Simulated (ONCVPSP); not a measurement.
**Building the ONCV potential for H (PBE, scalar-relativistic).**

Input for ONCVPSP 4.0.1:

```
# ATOM AND REFERENCE CONFIGURATION
# atsym  z   nc   nv     iexc    psfile
  H 1.00    0    1        4      upf
#
#   n    l    f
    1    0    1.00
#
# PSEUDOPOTENTIAL AND OPTIMIZATION
# lmax
    1
#
#   l,   rc,      ep,       ncon, nbas, qcut
    0    1.05    0.00    4    7    5.70
    1    0.95    0.07    4    8    8.90
#
# LOCAL POTENTIAL
# lloc, lpopt,  rc(5),   dvloc0
    4    3    0.80    0.00
#
# VANDERBILT-KLEINMAN-BYLANDER PROJECTORs
# l, nproj, debl
    0    1    0.40
    1    1    2.80
#
# MODEL CORE CHARGE
# icmod, fcfact, rcfact
    0    0.00    0.00
#
# LOG DERIVATIVE ANALYSIS
# epsh1, epsh2, depsh
   -2.00    5.00    0.02
#
# OUTPUT GRID
# rlmax, drl
    6.00    0.01
#
# TEST CONFIGURATIONS
# ncnf
    1
# nvcnf
#   n    l    f
    1
    1    0    0.50
#
```

Command:

```bash
oncvpsp.x < H.dat > H.out
```

Resulting log (shortened: citation, most of the input echo, consistency checks and plot data are left out):

```
ONCVPSP  (Optimized Norm-Conservinng Vanderbilt PSeudopotential)
scalar-relativistic version 4.0.1

#   n    l    f        energy (Ha)
    1    0    1.00    -2.3860194E-01

Reference configufation results
  iterations    22
  all-electron total energy (Ha)   -4.58934602D-01

Begin loop to  construct optimized pseudo wave functions
and semi-local pseudopoentials for all angular momenta

Calculating optimized projector #   1

 for l=   0

    Fraction of norm inside rc  0.319581
    Optimizing pswf for qcut=   5.69 a_B^-1,  ecut=  16.21 Ha
    Residual kinetic energy error=  9.34D-04 Ha

    Energy error per electron        Cutoff
         Ha          eV             Ha
         0.01000     0.27211        8.16
         0.00100     0.02721       16.07
         0.00010     0.00272       79.27
         0.00001     0.00027      107.80

   Wellstate for l =  1  n =  2
     eigenvalue =   0.0700
     asymptotic potential =   0.5700
     half-point radius = 12.7507

Calculating optimized projector #   1

 for l=   1

    Fraction of norm inside rc  0.002022
    Optimizing pswf for qcut=   8.90 a_B^-1,  ecut=  39.64 Ha
    Residual kinetic energy error=  2.38D-08 Ha

    Energy error per electron        Cutoff
         Ha          eV             Ha
         0.01000     0.27211        0.44
         0.00100     0.02721        1.54
         0.00010     0.00272        4.42
         0.00001     0.00027       11.12

Construct Vanderbilt / Kleinmman-Bylander projectors

Pseudoatom total energy   -0.458502

Diagnostic tests using Vanderbilt-Kleinman-Bylander pseudopotentials
  1 or more projectors used as specified by nproj input data

   l    rcore       rmatch      e in        delta e   norm test  slope test

   0   1.0519859   1.0839265  -0.2386019  -0.0000021   0.9999988   1.0000430

   1   0.9502639   0.9791160   0.0700000   0.0000057   1.0000003   1.0000003

 Testing for bound ghosts
   n   l    E NL Schr. Eq   E Basis Diag.   E Cutoff

   1   0       -0.238604       -0.164643    112.90

 Testing for highly-localized positive-energy ghosts
       l    <radius>/rc     E Basis Diag.   E Cutoff

Test configuration 0

   n   l     f        eae           eps        diff
   1   0  1.0000   -0.23860194   -0.23860409   -2.15D-06

    Total energies and differences
      AE_ref= -4.58934602D-01  AE_tst= -4.58934602D-01  dif=  0.00D+00
      PS_ref= -4.58501520D-01  PS_tst= -4.58501520D-01  dif=  3.94D-15
      PSP excitation error= -3.94D-15

Test configuration 1

   n   l     f        eae           eps        diff
   1   0  0.5000   -0.46601318   -0.46572714    2.86D-04

    Total energies and differences
      AE_ref= -4.58934602D-01  AE_tst= -2.83946893D-01  dif=  1.75D-01
      PS_ref= -4.58501520D-01  PS_tst= -2.83564383D-01  dif=  1.75D-01
      PSP excitation error=  5.06D-05
```

The run took about 0.84 s on one core of a shared server CPU.
